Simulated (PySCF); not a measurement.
## In(NMe3)Cl3: computed shieldings and shifts

In(NMe3)Cl3, C3H9Cl3InN, point group C1.

Geometry:
| atom | x (Å) | y (Å) | z (Å) |
| --- | --- | --- | --- |
| In1 | 0.078 | 0.027 | -2.046 |
| N2 | -0.004 | -0.005 | 0.237 |
| C3 | 0.632 | 1.225 | 0.719 |
| C4 | -1.418 | -0.061 | 0.625 |
| C5 | 0.719 | -1.197 | 0.694 |
| H6 | 0.618 | 1.265 | 1.822 |
| H7 | 0.095 | 2.094 | 0.313 |
| H8 | 1.672 | 1.258 | 0.365 |
| H9 | -1.939 | 0.820 | 0.223 |
| H10 | -1.876 | -0.964 | 0.198 |
| H11 | -1.520 | -0.079 | 1.724 |
| H12 | 0.241 | -2.093 | 0.273 |
| H13 | 1.757 | -1.151 | 0.336 |
| H14 | 0.710 | -1.260 | 1.796 |
| Cl15 | 2.414 | 0.091 | -2.339 |
| Cl16 | -1.128 | 2.009 | -2.427 |
| Cl17 | -1.082 | -1.980 | -2.451 |

GIAO calculations in PySCF 2.14.0 with density-fitted response routines on the PBE0-D3(BJ)/def2-SVP structure: isolated species, scalar relativity only through the core potential, equivalent atoms averaged; basis pcSseg-1 (def2-TZVP on In).

Q: Give the isotropic shieldings (ppm) with PBE0, wB97X-D.

A: 
| atoms | environment | PBE0 | wB97X-D |
| --- | --- | --- | --- |
| Cl15/Cl16/Cl17 | chlorine bonded to In | 993 | 1008 |
| N2 | nitrogen bonded to 3 C, In | 213.8 | 217.5 |
| C3/C4/C5 | carbon bonded to N, 3 H | 138.3 | 138.2 |
| H6/H7/H8/H9/H10/H11/H12/H13/H14 | hydrogen on a carbon bonded to N | 28.73 | 28.84 |
| HOMO–LUMO gap (eV) | – | 6.94 | 10.53 |

Q: And the chemical shifts, against references computed in the same way?

A: 
```tsv
atoms	nucleus, reference	PBE0	wB97X-D
Cl15/Cl16/Cl17	$^{35}$Cl, HCl	-49	-68
N2	$^{15}$N, NH3	51.8	46.5
C3/C4/C5	$^{13}$C, TMS	46.1	46.3
H6/H7/H8/H9/H10/H11/H12/H13/H14	$^{1}$H, TMS	2.54	2.54
```

Q: Which part of the shielding of Cl15/Cl16/Cl17 depends on the functional?

A: Diamagnetic: PBE0 1149, wB97X-D 1149 ppm; paramagnetic: PBE0 -156, wB97X-D -142 ppm. The diamagnetic part, set mainly by inner electrons, hardly moves; the paramagnetic part goes with low-lying magnetically allowed excitations and carries the spread.

In is described by an effective core potential, so it has no shielding of its own here; spin–orbit effects on the atoms bonded to it, which can be large, are absent, and the values of these neighbours are rough. Experimental scales use liquid or dissolved standards, which lie at an offset from isolated NH3 (liquid NH3: subtract about 20 ppm).

Wall times with 17 atoms in the input: PBE0/pcSseg-1 In:def2-TZVP NMR shielding, 70 s; wB97X-D/pcSseg-1 In:def2-TZVP NMR shielding, 88 s. They ran on one thread of Arm Neoverse V1. The times give a sense of scale, and aren't a controlled comparison. The hosts were shared, so the times are rough.
